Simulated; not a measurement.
Reactions of C₂H₉BO₂Si (`COB(C)O[SiH3]`).

Isolated molecules relaxed with PBE0-D4/def2-TZVP; ΔE leaves out vibrations. CCSD(T)/CBS adds triple-zeta CCSD(T) − MP2 to the extrapolated MP2 energy (def2 sets, frozen cores). This one scheme is used for every species. Functionals use def2-TZVPP. For Ge outer-core shells are correlated without core-valence functions, which leaves a few kJ/mol of doubt a bond. Scalar relativity is left out up to krypton. One conformer a species, not always the lowest.

| reaction | B2PLYP (eV) |
| --- | --- |
| `COB(C)O[SiH3]` + H–F → `COB(F)O[SiH3]` + CH₄ | -1.55 |
| `COB(C)O[SiH3]` + `O[SiH3]` → `CB(O[SiH3])O[SiH3]` + CH₃OH | 0.13 |
| `COB(C)O[SiH3]` + `CCS[SiH3]` → `CB(C)O[SiH3]` + `COCS[SiH3]` | 1.66 |
| `COB(C)O[SiH3]` + `[OH][Al]([F])[F]` → `[F][Al]([F])[O][SiH3]` + `COB(C)O` | -0.22 |
| `COB(C)O[SiH3]` + `N[CH2][GeH3]` → `[SiH3]N[CH2][GeH3]` + `COB(C)O` | 0.45 |
| `COB(C)O[SiH3]` + `N[Si](O)(Cl)Cl` → `CB(N)O[SiH3]` + `CO[Si](O)(Cl)Cl` | -0.22 |
| `COB(C)O[SiH3]` + H₂S → `CB(S)O[SiH3]` + CH₃OH | 0.74 |
| `COB(C)O[SiH3]` + `[CH2]1[S][GeH2]1` → `[SiH3][GeH]1[CH2][S]1` + `COB(C)O` | 0.64 |
| `COB(C)O[SiH3]` + H₂S → `COB(C)S` + `O[SiH3]` | 0.65 |
| `COB(C)O[SiH3]` + H₂S → `COB(S)O[SiH3]` + CH₄ | -0.63 |

Give the CCSD(T)/CBS values in the same order. (Estimate.)

Computed: -1.41, 0.10, 1.66, -0.19, 0.45, -0.21, 0.71, 0.60, 0.62, -0.61 eV.

Largest T1 diagnostic: 0.013, for `[OH][Al]([F])[F]`.

Wall-clock times of runs on species here (2 to 15 atoms): PBE0-D4/def2-TZVPP single point (24 runs), 0.15 to 17 s each on 2 to 4 threads, plus one NVIDIA H100 GPU for 4 of the runs; PBE0-D4/def2-TZVP vibrational analysis (17 runs), 1.2 s to 6.6 min each on 2 to 4 threads. They ran on various AMD EPYC, Arm Neoverse and Intel Xeon processors (where recorded). Some hosts and some GPUs were shared, and the program was a development build.
